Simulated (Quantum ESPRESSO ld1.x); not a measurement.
Species: Cf IV. Configuration: [Xe] 4f14 5d10 5f9 6p6 6d2 (not the ground configuration). All-electron calculation, scalar-relativistic Kohn-Sham, LDA (Slater exchange, Perdew-Zunger correlation), spin-polarised, spherical densities, point nucleus; open shells are filled with parallel spins first. Program: ld1.x of Quantum ESPRESSO 7.5.

Unscreened Slater integrals over Kohn-Sham orbitals (hartree). They are taken over the spin-up orbitals. Empty in this configuration: 6s.

| integral | value |
|---|---|
| F0(6d,6d) | 0.41208 |
| F2(6d,6d) | 0.22312 |
| F4(6d,6d) | 0.15049 |
| F0(6d,5f) | 0.50302 |
| F2(6d,5f) | 0.16855 |
| F4(6d,5f) | 0.089534 |
| G1(6d,5f) | 0.084241 |
| G3(6d,5f) | 0.067389 |
| G5(6d,5f) | 0.052052 |
| F0(6d,6p) | 0.47062 |
| F2(6d,6p) | 0.23094 |
| G1(6d,6p) | 0.25505 |
| G3(6d,6p) | 0.16123 |
| F0(6d,5d) | 0.52287 |
| F2(6d,5d) | 0.12124 |
| F4(6d,5d) | 0.052506 |
| G0(6d,5d) | 0.021553 |
| G2(6d,5d) | 0.028103 |
| G4(6d,5d) | 0.024224 |
| F0(6d,6s) | 0.49254 |
| G2(6d,6s) | 0.12571 |
| F0(5f,5f) | 0.84104 |
| F2(5f,5f) | 0.42177 |
| F4(5f,5f) | 0.27666 |
| F6(5f,5f) | 0.20358 |
| F0(5f,6p) | 0.65928 |
| F2(5f,6p) | 0.29003 |
| G2(5f,6p) | 0.18106 |
| G4(5f,6p) | 0.13604 |
| F0(5f,5d) | 0.96546 |
| F2(5f,5d) | 0.46751 |
| F4(5f,5d) | 0.30422 |
| G1(5f,5d) | 0.56280 |
| G3(5f,5d) | 0.34909 |
| G5(5f,5d) | 0.24969 |
| F0(5f,6s) | 0.75765 |
| G3(5f,6s) | 0.23352 |
| F0(6p,6p) | 0.58018 |
| F2(6p,6p) | 0.31843 |
| F0(6p,5d) | 0.70601 |
| F2(6p,5d) | 0.23759 |
| G1(6p,5d) | 0.068070 |
| G3(6p,5d) | 0.065824 |
| F0(6p,6s) | 0.63243 |
| G1(6p,6s) | 0.39042 |
| F0(5d,5d) | 1.1656 |
| F2(5d,5d) | 0.61662 |
| F4(5d,5d) | 0.42092 |
| F0(5d,6s) | 0.83352 |
| G2(5d,6s) | 0.14529 |
| F0(6s,6s) | 0.71023 |

Derived for the open shells (J is the average intra-shell exchange parameter used in DFT+U). 5f: F4/F2 = 0.656, F6/F2 = 0.483, J = (286 F2 + 195 F4 + 250 F6)/6435 = 0.03504 hartree. 6d: Racah B = F2/49 - 5 F4/441 = 0.002847 hartree, C = 35 F4/441 = 0.01194 hartree, C/B = 4.20, F4/F2 = 0.675, J = (F2 + F4)/14 = 0.02669 hartree.

The run behind this needed 1.1 s of wall time on one thread (processor not recorded).
